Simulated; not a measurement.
Consider the formal exchange of groups at a C–O bond: `BSC(O)OC` + `SC[SiH2]S` → `C[SiH](S)CS` + `BSC(O)O`.

Isolated molecules relaxed with PBE0-D4/def2-TZVP; ΔE leaves out vibrations. CBS: MP2 limit from def2 TZ/QZ plus the TZ coupled-cluster correction, frozen cores. Functionals use def2-TZVPP. Each species was taken in one conformer, which may not be the lowest.

```tsv
level	ΔE (kJ/mol)
ωB97X-V	-81.4
ωB97M-V	-86.6
PBE	-84.9
PBE0	-87.1
CCSD/def2-TZVPP	-84.7
HF/def2-QZVPP	-77.6
SCS-MP2/def2-QZVPP	-85.5
HF/CBS(def2)	-77.6
```

Question: What does CCSD(T)/CBS give? (Best estimate.)

Answer: the program gave: -87.0 kJ/mol. The listed levels differ from it by 5.6, 0.4, 2.1, -0.1, 2.3, 9.4, 1.5, 9.4 kJ/mol.

Largest T1 diagnostic among the species: 0.014.

In def2-TZVPP, CCSD(T) changes the Hartree–Fock value by −6.6 kJ/mol (the triples alone add +0.3 kJ/mol) and MP2 changes it by −12.0 kJ/mol.

CCSD(T)/CBS has its own doubt, a few kJ/mol and more with outer-core shells, so smaller differences from it don't rank the levels.

Wall times of runs on species here: CCSD(T)/def2-TZVPP single point (4 runs), 14 s to 6.8 min each. They ran on 2 to 4 threads of various AMD EPYC and Arm Neoverse processors, plus one NVIDIA H100 GPU for one of the runs. Shared hosts and GPUs; development build.
